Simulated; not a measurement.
## Worked example: the enthalpy of CH2I2 + C3H7I → CHI3 + C3H8

Species: CH2I2 (diiodomethane) `ICI`, singlet; C3H7I (2-iodopropane) `CC(C)I`, singlet; CHI3 (iodoform) `IC(I)I`, singlet; C3H8 `CCC`, singlet. The partners trade H for I; both sit on C, so the bond types are kept.

Shapes, held fixed at every level: PBE0-D4/def2-TZVP. Programs: an electronic-structure code. The zero-point and thermal terms to 298 K, harmonic and unscaled (PBE0-D4/def2-TZVP), stand in the table.

At r2SCAN0-D4/def2-TZVPP; 1 Eh = 2625.50 kJ/mol:

```
species  energy (Eh)  H(298 K) − E (kJ/mol)  tabulated ΔfH (kJ/mol)
  CH2I2  -634.885995                   84.7                  +119.5
  C3H7I  -416.300824                  263.1                   -40.3
   CHI3  -932.073259                   61.4                  +251.0
   C3H8  -119.097237                  285.9                  -104.4
```

Q: Work out the reaction enthalpy at 298 K from the calculation and from the table of heats.

A: 
1. Electronic: (-932.073259) + (-119.097237) − [(-634.885995) + (-416.300824)] = 0.016323 Eh = +42.9 kJ/mol.
2. Zero-point and thermal: (61.4) + (285.9) − [(84.7) + (263.1)] = -0.5 kJ/mol.
3. Computed ΔH = +42.4 kJ/mol.
4. From the heats of formation (Active Thermochemical Tables, CRC Handbook of Chemistry and Physics): (251.0) + (-104.4) − [(119.5) + (-40.3)] = +67.4 kJ/mol.
5. Computed less tabulated: -25.0 kJ/mol. Tabulated heats carry uncertainties of their own. The tabulated values of CH2I2, CHI3 are in doubt (older tables, estimates, or at odds with other calculations) and kept here.

For atoms past krypton def2 sets carry core potentials with scalar relativity.

Wall times with 5 to 11 atoms in the input: r2SCAN0-D4/def2-TZVPP single point (4 runs), 3.7 to 6.5 s each; PBE0-D4/def2-TZVP vibrational analysis (4 runs), 44 s to 2 min each. They ran on 2 to 4 threads of Arm Neoverse V1 or Arm Neoverse V2 (where recorded). Launch command of the longest: `dft run in.yaml --threads 4 --pin off --events-out ev --progress --plain --max-ram 10444MiB`. This isn't a like-for-like benchmark. Some hosts were shared, and the program was a development build.
